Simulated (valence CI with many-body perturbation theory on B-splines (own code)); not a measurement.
## Mc CX: electric-dipole lines

Computed by relativistic CI+MBPT: four valence electrons over a frozen Dirac-Fock core [He], radial functions for each j: 11 s, 11 p, 10 d, 8 f, 5 g, 2 h, with the one-electron correlation potential Σ1, the two-electron term Σ2, the three-electron term Σ3, Breit, model QED; selected CI, second order for the rest, scaled by the run's own slope (own B-spline code, finite nucleus).

No measured spectrum was set against this ion. As an estimate, large intervals hold to a few tenths of a per cent, small ones and those within an open d or f shell to about a per cent. Among the levels kept, up to 2000 cm⁻¹ of a level comes from second order outside the variational space, and about a tenth of that is noise between levels of different J, which matters for small intervals. The start configuration was taken from a lighter ion of the sequence.

Lines 151 to 200 of 517 in falling wavelength, among levels below 46545 eV, chosen from the strongest by gf and those to the six lowest levels. Wavelengths and rates use the calculated energies. Electric multipoles are in the length gauge, E1 and E2 with the static RPA response of the core. Weak lines are less certain than strong ones. Lines between different terms over intervals too small for the method are left out, as are lines whose strength nearly cancels.

Levels are named by their leading jj configuration (3d3/2^4 stands for four electrons in 3d with j = 3/2), which in mixed levels can hold well under half, so a name can repeat and another be missing. Letters in brackets count levels of one name in rising energy.

```
λ vac (nm)                   Upper                       Lower   A (s⁻¹)  S (a.u.)
    0.3637  (2s^2 2p1/2 3p3/2) J=2      (2s 2p1/2^2 3p1/2) J=1  1.49e+11  1.77e-05
    0.3632  (2s^2 2p1/2 3p3/2) J=1      (2s 2p1/2^2 3p1/2) J=1  8.78e+10  6.23e-06
    0.3446  (2s^2 2p1/2 3d3/2) J=1         (2s 2p1/2^2 3s) J=0  4.03e+12  2.44e-04
    0.3375  (2s^2 2p1/2 3d3/2) J=2         (2s 2p1/2^2 3s) J=1  3.63e+10  3.45e-06
    0.3352  (2s^2 2p1/2 3d3/2) J=1         (2s 2p1/2^2 3s) J=1  4.68e+11  2.61e-05
    0.3163  (2s^2 2p1/2 3d3/2) J=1      (2s^2 2p1/2 3p1/2) J=0  9.11e+13  4.27e-03
    0.3129  (2s 2p1/2^2 3p3/2) J=1         (2s 2p1/2^2 3s) J=0  1.28e+14  5.82e-03
    0.3102  (2s 2p1/2^2 3d3/2) J=1      (2s 2p1/2^2 3p1/2) J=0  1.02e+14  4.52e-03
    0.3093  (2s 2p1/2^2 3d3/2) J=2      (2s 2p1/2^2 3p1/2) J=1  1.54e+14  1.12e-02
    0.3093  (2s 2p1/2^2 3d3/2) J=1      (2s 2p1/2^2 3p1/2) J=1  5.22e+13  2.29e-03
    0.3078  (2s^2 2p1/2 3d3/2) J=2      (2s^2 2p1/2 3p1/2) J=1  1.55e+14  1.12e-02
    0.3068  (2s^2 2p1/2 3p3/2) J=2         (2s^2 2p1/2 3s) J=1  2.13e+14  1.52e-02
    0.3065  (2s 2p1/2^2 3p3/2) J=2         (2s 2p1/2^2 3s) J=1  2.14e+14  1.52e-02
    0.3064  (2s^2 2p1/2 3p3/2) J=1         (2s^2 2p1/2 3s) J=1  7.19e+13  3.07e-03
    0.3064  (2s^2 2p1/2 3p3/2) J=1         (2s^2 2p1/2 3s) J=0  1.43e+14  6.08e-03
    0.3059  (2s^2 2p1/2 3d3/2) J=1      (2s^2 2p1/2 3p1/2) J=1  5.38e+13  2.28e-03
    0.3051  (2s 2p1/2^2 3p3/2) J=1         (2s 2p1/2^2 3s) J=1  7.29e+13  3.07e-03
    0.2894  (2s 2p1/2^2 3p3/2) J=1      (2s^2 2p1/2 3p1/2) J=0  8.71e+12  3.13e-04
    0.2818  (2s 2p1/2^2 3p3/2) J=2      (2s^2 2p1/2 3p1/2) J=1  9.43e+10  5.21e-06
    0.2806  (2s 2p1/2^2 3p3/2) J=1      (2s^2 2p1/2 3p1/2) J=1  5.67e+11  1.86e-05
    0.2791  (2s^2 2p1/2 3d5/2) J=2         (2s 2p1/2^2 3s) J=1  2.50e+11  1.34e-05
    0.2672  (2s 2p1/2^2 3d3/2) J=2         (2s^2 2p1/2 3s) J=1  2.62e+11  1.23e-05
    0.2671  (2s 2p1/2^2 3d3/2) J=1         (2s^2 2p1/2 3s) J=1  7.93e+10  2.24e-06
    0.2671  (2s 2p1/2^2 3d3/2) J=1         (2s^2 2p1/2 3s) J=0  4.39e+11  1.24e-05
    0.2592  (2s 2p1/2^2 3d5/2) J=2      (2s 2p1/2^2 3p1/2) J=1  6.99e+10  3.00e-06
    0.2289  (2s 2p1/2^2 3d5/2) J=2         (2s^2 2p1/2 3s) J=1  2.68e+10  7.94e-07
    0.2217     (2s^2 2p1/2 4s) J=1      (2s 2p1/2^2 3d5/2) J=2  4.11e+10  6.63e-07
    0.2025  (2s 2p1/2^2 4p1/2) J=1      (2s 2p1/2^2 3d5/2) J=2  6.44e+10  7.92e-07
    0.1996  (2s 2p1/2^2 3p1/2) J=1       (2p1/2^2 2p3/2^2) J=0  6.69e+09  7.88e-08
    0.1956  (2s 2p1/2^2 3p1/2) J=1       (2p1/2^2 2p3/2^2) J=2  7.97e+09  8.83e-08
    0.1948     (2s^2 2p1/2 4s) J=0      (2s 2p1/2^2 3d3/2) J=1  5.93e+10  2.17e-07
    0.1947     (2s^2 2p1/2 4s) J=1      (2s 2p1/2^2 3d3/2) J=1  9.33e+09  1.02e-07
    0.1947     (2s^2 2p1/2 4s) J=1      (2s 2p1/2^2 3d3/2) J=2  6.18e+10  6.75e-07
    0.1946  (2s^2 2p1/2 3p1/2) J=1  (2s 2p1/2 2p3/2^2) J=1 [b]  8.78e+09  9.58e-08
    0.1944  (2s^2 2p1/2 3p1/2) J=1  (2s 2p1/2 2p3/2^2) J=2 [b]  1.00e+10  1.09e-07
    0.1935  (2s^2 2p1/2 3p1/2) J=1      (2s 2p1/2 2p3/2^2) J=0  3.56e+09  3.81e-08
    0.1905  (2s^2 2p1/2 3p1/2) J=0  (2s 2p1/2 2p3/2^2) J=1 [a]  2.31e+10  7.88e-08
    0.1904  (2s^2 2p1/2 4p1/2) J=1      (2s 2p1/2^2 3p3/2) J=1  2.57e+11  2.62e-06
    0.1899  (2s^2 2p1/2 4p1/2) J=1      (2s 2p1/2^2 3p3/2) J=2  9.52e+09  9.65e-08
    0.1893  (2s^2 2p1/2 4p1/2) J=0      (2s 2p1/2^2 3p3/2) J=1  3.77e+12  1.26e-05
    0.1890     (2s 2p1/2^2 4s) J=1      (2s^2 2p1/2 3d5/2) J=2  5.44e+11  5.44e-06
    0.1816     (2s^2 2p1/2 3s) J=1          (2s^2 2p3/2^2) J=2  1.16e+09  1.03e-08
    0.1803  (2s^2 2p1/2 4p1/2) J=1      (2s^2 2p1/2 3d3/2) J=1  4.49e+13  3.90e-04
    0.1798  (2s 2p1/2^2 4p1/2) J=0      (2s 2p1/2^2 3d3/2) J=1  2.65e+14  7.60e-04
    0.1798  (2s 2p1/2^2 4p1/2) J=1      (2s 2p1/2^2 3d3/2) J=1  4.43e+13  3.81e-04
    0.1797  (2s 2p1/2^2 4p1/2) J=1      (2s 2p1/2^2 3d3/2) J=2  2.19e+14  1.89e-03
    0.1797  (2s^2 2p1/2 4p1/2) J=1      (2s^2 2p1/2 3d3/2) J=2  2.21e+14  1.89e-03
    0.1793  (2s^2 2p1/2 4p1/2) J=0      (2s^2 2p1/2 3d3/2) J=1  2.57e+14  7.32e-04
    0.1787     (2s 2p1/2^2 4s) J=1      (2s 2p1/2^2 3p3/2) J=1  1.12e+14  9.44e-04
    0.1782     (2s 2p1/2^2 4s) J=1      (2s 2p1/2^2 3p3/2) J=2  5.61e+14  4.70e-03
```

Run time: a run of the calculation behind this took 1.8 min of wall time on one thread of Arm Neoverse V2. The host was shared with other jobs, which can slow a run.
